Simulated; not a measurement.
All-electron atom: Cf in [Rn] 5f8.75 6d1.25 7s2 (fractional occupations, a model configuration). All-electron calculation, Dirac Kohn-Sham, PBE, spin-unpolarised, spherical densities, finite nucleus; open shells are shared between the two j in proportion to 2j + 1; Fermi nuclear charge, rms radius 5.84 fm (estimated from 0.836 A^(1/3) + 0.57 fm). Program: a radial shooting solver on a logarithmic mesh with Libxc functionals.

Normalised radial functions P(r) = r R(r) (large component), r in bohr:

| r | 6p1/2 |
|---|---|
| 0.002163 | 0.0321 |
| 0.002979 | 0.0434 |
| 0.004102 | 0.0591 |
| 0.005649 | 0.0803 |
| 0.007718 | 0.1072 |
| 0.01063 | 0.1402 |
| 0.01464 | 0.1732 |
| 0.02016 | 0.1927 |
| 0.02776 | 0.1748 |
| 0.03823 | 0.0915 |
| 0.05264 | -0.0627 |
| 0.0725 | -0.2245 |
| 0.09984 | -0.2464 |
| 0.1375 | -0.0146 |
| 0.1893 | 0.3098 |
| 0.2607 | 0.2937 |
| 0.3591 | -0.1934 |
| 0.4945 | -0.5385 |
| 0.681 | -0.1249 |
| 0.9378 | 0.6647 |
| 1.281 | 0.9966 |
| 1.764 | 0.7390 |
| 2.43 | 0.3227 |
| 3.346 | 0.0829 |
| 4.608 | 0.0113 |
| 6.346 | 0.0007 |
| 8.739 | 0.0000 |
| 12.03 | 0.0000 |

6p1/2: eigenvalue -38.309 eV, 4 radial nodes at r = 0.0468, 0.139, 0.322, 0.717 bohr, <r> = 1.43 bohr, 90 % of the charge inside 2.07 bohr.

The run behind this needed 0.29 s of wall time on one thread of Arm Neoverse N1. The host was shared with other jobs, which can slow a run.
